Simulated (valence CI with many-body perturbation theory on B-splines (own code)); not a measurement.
Forbidden lines of Cm⁸²⁺

Computed by configuration interaction combined with many-body perturbation theory (CI+MBPT): four valence electrons over a frozen Dirac-Fock core [Ne], a basis of 11 s, 11 p, 10 d, 8 f, 5 g, 2 h functions for each j, with the one-electron correlation potential Σ1 (screened to all orders), the two-electron term Σ2, the three-electron term Σ3, Breit, model QED; selected single and double excitations, second order for the rest, scaled by the run's own slope (own B-spline code, finite nucleus).

No measured spectrum was set against this ion. As an estimate, large intervals hold to a few tenths of a per cent, small ones and those within an open d or f shell to about a per cent. Among the levels kept, up to 600 cm⁻¹ of a level comes from second order outside the variational space, and about a tenth of that is noise between levels of different J, which matters for small intervals.

Lines 1 to 20 of 20 in falling wavelength, among levels below 40085 × 10³ cm⁻¹, chosen from the decays that carry over 1 % of a level's rate. Wavelengths and rates use the calculated energies. Electric multipoles are in the length gauge, E1 and E2 with the static RPA response of the core. S is in atomic units (e²a₀⁴ for E2 and M2, e²a₀⁶ for E3), for M1 in squared Bohr magnetons. Weak lines are less certain than strong ones. Lines between different terms over intervals too small for the method are left out, as are lines whose strength nearly cancels.

Levels are named by their leading jj configuration (3d3/2^4 stands for four electrons in 3d with j = 3/2), which in mixed levels can hold well under half, so a name can repeat and another be missing. Letters in brackets count levels of one name in rising energy.

| λ vac (Å) | Upper | Lower | Type | A (s⁻¹) | S (a.u.) |
| --- | --- | --- | --- | --- | --- |
| 10.10 | (3s 3p1/2 3p3/2 3d5/2) J=4 [a] | (3s 3p1/2^2 3d5/2) J=3 | M1 | 9.81e+09 | 3.37e+00 |
| 9.912 | (3s 3p1/2 3p3/2 3d3/2) J=0 | (3s 3p1/2^2 3d3/2) J=1 | M1 | 9.96e+09 | 3.60e-01 |
| 9.888 | (3s 3p1/2 3p3/2 3d3/2) J=1 [a] | (3s 3p1/2^2 3d3/2) J=1 | M1 | 9.45e+09 | 1.02e+00 |
| 9.841 | (3s 3p1/2 3p3/2 3d5/2) J=5 | (3s 3p1/2^2 3d5/2) J=3 | E2 | 6.83e+08 | 6.19e-04 |
| 9.751 | (3s^2 3p3/2 3d5/2) J=4 | (3s^2 3p1/2 3d5/2) J=3 | M1 | 9.41e+09 | 2.91e+00 |
| 9.751 | (3s^2 3p3/2 3d5/2) J=4 | (3s^2 3p1/2 3d5/2) J=3 | E2 | 2.97e+08 | 2.11e-04 |
| 9.725 | (3s^2 3p3/2 3d5/2) J=4 | (3s^2 3p1/2 3d5/2) J=2 | E2 | 5.41e+08 | 3.78e-04 |
| 9.660 | (3s^2 3p1/2 3p3/2) J=1 | (3s^2 3p1/2^2) J=0 | M1 | 1.23e+10 | 1.24e+00 |
| 9.574 | (3s^2 3p3/2^2) J=2 | (3s^2 3p1/2 3p3/2) J=2 | M1 | 9.44e+09 | 1.54e+00 |
| 9.574 | (3s^2 3p3/2^2) J=2 | (3s^2 3p1/2 3p3/2) J=2 | E2 | 1.32e+09 | 4.73e-04 |
| 9.571 | (3s^2 3p1/2 3p3/2) J=2 | (3s^2 3p1/2^2) J=0 | E2 | 7.47e+08 | 2.68e-04 |
| 9.487 | (3s^2 3p3/2^2) J=2 | (3s^2 3p1/2 3p3/2) J=1 | M1 | 9.48e+09 | 1.50e+00 |
| 9.487 | (3s^2 3p3/2^2) J=2 | (3s^2 3p1/2 3p3/2) J=1 | E2 | 5.76e+08 | 1.98e-04 |
| 9.370 | (3s^2 3p3/2^2) J=0 | (3s^2 3p1/2 3p3/2) J=2 | E2 | 2.05e+09 | 1.32e-04 |
| 9.286 | (3s^2 3p3/2^2) J=0 | (3s^2 3p1/2 3p3/2) J=1 | M1 | 1.99e+10 | 5.91e-01 |
| 6.695 | (3s 3p1/2 3p3/2 3d3/2) J=4 | (3s^2 3p1/2 3p3/2) J=2 | E2 | 2.81e+09 | 3.03e-04 |
| 6.624 | (3s 3p1/2^2 3d3/2) J=2 | (3s^2 3p1/2^2) J=0 | E2 | 3.64e+09 | 2.07e-04 |
| 6.594 | (3p1/2^2 3d3/2^2) J=2 | (3s 3p1/2^2 3d3/2) J=2 | E2 | 7.32e+09 | 4.07e-04 |
| 6.467 | (3p1/2^2 3d3/2^2) J=0 | (3s 3p1/2^2 3d3/2) J=2 | E2 | 1.16e+10 | 1.18e-04 |
| 5.706 | (3s 3p1/2^2 3d5/2) J=2 | (3s^2 3p1/2^2) J=0 | E2 | 1.34e+10 | 3.62e-04 |

Cost: the calculation behind this needed 87 s of wall time on one thread of Intel Xeon Platinum 8559C (Emerald Rapids). The host was shared, so the time is rough.
